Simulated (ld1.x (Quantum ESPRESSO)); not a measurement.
## How hard is this S TM potential?

ld1.x (Quantum ESPRESSO) 7.5 input, shortened:

```
&input
   title='S', zed=16., rel=0, dft='BLYP', iswitch=3,
   config='[Ne] 3s2 3p4 3d-2'
 /
 &inputp
   pseudotype=2, tm=.true., lloc=2,
   nlcc=.false.
 /
3
3S  1  0   2.00   0.00  1.50  1.50  0.0
3P  2  1   4.00   0.00  1.10  1.10  0.0
3D  3  2  -2.00   0.10  1.15  1.15  0.0
 &test
   configts(1)='3s2 3p4'
 /
```

The pseudo-atom Hamiltonian at the reference potential is diagonalised in spherical Bessel functions j_l(qr) that vanish at 20 bohr, with q² up to the cutoff. All-electron valence levels (Ry): 3s -1.2493, 3p -0.5055.

Problem. How do the lowest levels (Ry) of each channel move with the cutoff, and are there ghosts?

Solution.

```json
{"cutoff (Ry)": "8", "s #1": "-1.1677", "s #2": "-0.0317", "s #3": "0.0677", "p #1": "-0.4577", "p #2": "0.0255", "d #1": "0.0652", "f #1": "0.1148", "f #2": "0.2433", "Σ f·Δε (mRy)": "354.5"}
{"cutoff (Ry)": "12", "s #1": "-1.2057", "s #2": "-0.0328", "s #3": "0.0670", "p #1": "-0.4670", "p #2": "0.0251", "d #1": "0.0651", "f #1": "0.1148", "f #2": "0.2433", "Σ f·Δε (mRy)": "241.4"}
{"cutoff (Ry)": "21", "s #1": "-1.2432", "s #2": "-0.0336", "s #3": "0.0666", "p #1": "-0.4687", "p #2": "0.0251", "d #1": "0.0650", "f #1": "0.1148", "f #2": "0.2433", "Σ f·Δε (mRy)": "159.4"}
{"cutoff (Ry)": "30", "s #1": "-1.2484", "s #2": "-0.0336", "s #3": "0.0665", "p #1": "-0.4698", "p #2": "0.0250", "d #1": "0.0649", "f #1": "0.1148", "f #2": "0.2433", "Σ f·Δε (mRy)": "144.6"}
{"cutoff (Ry)": "40", "s #1": "-1.2488", "s #2": "-0.0630", "s #3": "-0.0046", "p #1": "-0.4709", "p #2": "0.0250", "d #1": "0.0649", "f #1": "0.1148", "f #2": "0.2433", "Σ f·Δε (mRy)": "139.3"}
{"cutoff (Ry)": "50", "s #1": "-1.2489", "s #2": "-0.7815", "s #3": "-0.0314", "p #1": "-0.4773", "p #2": "0.0248", "d #1": "0.0648", "f #1": "0.1148", "f #2": "0.2433", "Σ f·Δε (mRy)": "113.3"}
{"cutoff (Ry)": "70", "s #1": "-1.2493", "s #2": "-1.2232", "s #3": "-0.0319", "p #1": "-0.4953", "p #2": "0.0241", "d #1": "0.0648", "f #1": "0.1148", "f #2": "0.2433", "Σ f·Δε (mRy)": "40.8"}
{"cutoff (Ry)": "90", "s #1": "-1.2820", "s #2": "-1.2492", "s #3": "-0.0321", "p #1": "-0.5039", "p #2": "0.0238", "d #1": "0.0648", "f #1": "0.1148", "f #2": "0.2433", "Σ f·Δε (mRy)": "6.7"}
{"cutoff (Ry)": "110", "s #1": "-1.2855", "s #2": "-1.2493", "s #3": "-0.0321", "p #1": "-0.5050", "p #2": "0.0238", "d #1": "0.0648", "f #1": "0.1148", "f #2": "0.2433", "Σ f·Δε (mRy)": "1.8"}
{"cutoff (Ry)": "160", "s #1": "-1.2866", "s #2": "-1.2493", "s #3": "-0.0321", "p #1": "-0.5054", "p #2": "0.0238", "d #1": "0.0648", "f #1": "0.1148", "f #2": "0.2433", "Σ f·Δε (mRy)": "0.5"}
{"cutoff (Ry)": "200", "s #1": "-1.2875", "s #2": "-1.2493", "s #3": "-0.0321", "p #1": "-0.5054", "p #2": "0.0238", "d #1": "0.0648", "f #1": "0.1148", "f #2": "0.2433", "Σ f·Δε (mRy)": "0.4"}
{"cutoff (Ry)": "400", "s #1": "-1.2876", "s #2": "-1.2493", "s #3": "-0.0321", "p #1": "-0.5055", "p #2": "0.0238", "d #1": "0.0648", "f #1": "0.1148", "f #2": "0.2433", "Σ f·Δε (mRy)": "0.0"}
```

Result: ghost state, extra bound levels that the all-electron valence spectrum of the same l lacks: s at -17.5 eV (a true bound ghost makes a file unfit for plane-wave use); 10 mRy is reached at 90 Ry and 1 mRy at 160 Ry.

5 of 7 tests not solved or not reliable.

Timing: the run behind this took 2.8 s (wall time) on one thread (processor not recorded).
